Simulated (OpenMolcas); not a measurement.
# Cr3+: moving the ligands

Cr3+ with 6 ligands (cyanide (C-bound)) in octahedral coordination (Oh) at 1.99 Å. A charge of +0.5 e stands 2.6 Å behind each ligand. Ligand basis ANO-RCC-VDZP.
```
Cr    0.0000    0.0000    0.0000
C     1.9900    0.0000    0.0000
N     3.1500    0.0000    0.0000
C     0.0000    1.9900    0.0000
N     0.0000    3.1500    0.0000
C    -1.9900    0.0000    0.0000
N    -3.1500    0.0000    0.0000
C     0.0000   -1.9900    0.0000
N     0.0000   -3.1500    0.0000
C     0.0000    0.0000    1.9900
N     0.0000    0.0000    3.1500
C     0.0000    0.0000   -1.9900
N     0.0000    0.0000   -3.1500
```

```
Program             : OpenMolcas
Method              : SS-CASPT2, IPEA 0.25 Eh, imaginary shift 0.1 Eh (closed shells correlated: 3s 3p and the ligand valence shells)
Basis               : ANO-RCC-VDZP [5s4p2d1f]
Scalar Hamiltonian  : DKH2, point nucleus
Active space        : 3 electrons in 5 orbitals (3d)
State averaging     : 2S+1 = 4 even, 10 roots; 2S+1 = 2 even, 40 roots
Spin-orbit coupling : state interaction with AMFI integrals over the reference wave functions
```

Runs around this geometry, states (labels of O, the rotations of Oh). Energies in cm-1 above the lowest state or level, χT in cm3 K/mol; 10Dq and B are least-squares fits to the states below 45000 cm-1, weighted by degeneracy, with a free offset, and given where the rms deviation is under 5 % of |10Dq| (or 100 cm-1) and under 700 cm-1.

```json
{"R (Å)": "1.91", "Ground state": "4A2", "First state of that spin": "4T2 42000", "10Dq": "", "B (rms of fit)": "", "First gap with spin-orbit (degeneracies)": "9220 (4, 4)", "χT at 300 K": "1.866", "First state of another spin": "2E 9220"}
{"R (Å)": "1.99", "Ground state": "4A2", "First state of that spin": "4T2 34430", "10Dq": "33705", "B (rms of fit)": "718 (482)", "First gap with spin-orbit (degeneracies)": "10870 (4, 4)", "χT at 300 K": "1.862", "First state of another spin": "2E 10870"}
{"R (Å)": "2.04", "Ground state": "4A2", "First state of that spin": "4T2 30420", "10Dq": "", "B (rms of fit)": "", "First gap with spin-orbit (degeneracies)": "11690 (4, 4)", "χT at 300 K": "1.859", "First state of another spin": "2E 11690"}
```

Taking the first state of the same spin as R^-n, n = -ln(30420 / 42000) / ln(2.04 / 1.91) = 4.9 between the shortest and longest distance.

Roots that are degenerate in the reference are averaged as groups; the widest CASPT2 spread within a group is 1800 cm-1 (the 3-fold group of multiplicity 2 near 99800 cm-1 above the lowest state of its run, R = 1.99). Shifts and gaps below about the spread of the groups concerned are not significant. Over all roots computed the reference weight is 0.54 to 0.56 in R = 1.91, 0.55 to 0.56 in R = 1.99, 0.55 to 0.56 in R = 2.04; a low but even weight reflects the number of correlated electrons. Ligand-to-metal charge-transfer states are missing. With cyanide B can be far above the real value. With no ligand orbital active B as a rule stays too high, so bands that hang on it stand too high and its fall with covalency is understated. With one d shell and no ligand orbital active, 10Dq can be off by a tenth or more. No π* orbital is active, which lowers the field, and the bond length is a model value, so 10Dq can be off either way by tens of per cent, and charge-transfer states below the high d-d states are missing. The least metal-like active orbital is 79 % on the metal (Löwdin) and no ligand orbital is active, so the numbers are rough (holds for R = 1.91). The least metal-like active orbital is 81 % on the metal (Löwdin) and no ligand orbital is active, so the numbers are rough (holds for R = 1.99). The least metal-like active orbital is 82 % on the metal (Löwdin) and no ligand orbital is active, so the numbers are rough (holds for R = 2.04). No measured value stands beside these numbers; the geometry is a model, was not optimised and need not be the one that this ion takes.

Run times: 3 timed runs behind this (inputs of 13 atoms) needed 9.3 to 9.6 min of wall time each, on one thread of Arm Neoverse V1. Launch command: `OMP_NUM_THREADS=1 MOLCAS_MEM=2457 MOLCAS_PROJECT=a pymolcas a.inp > a.log`. The hosts were shared, so the times are rough.
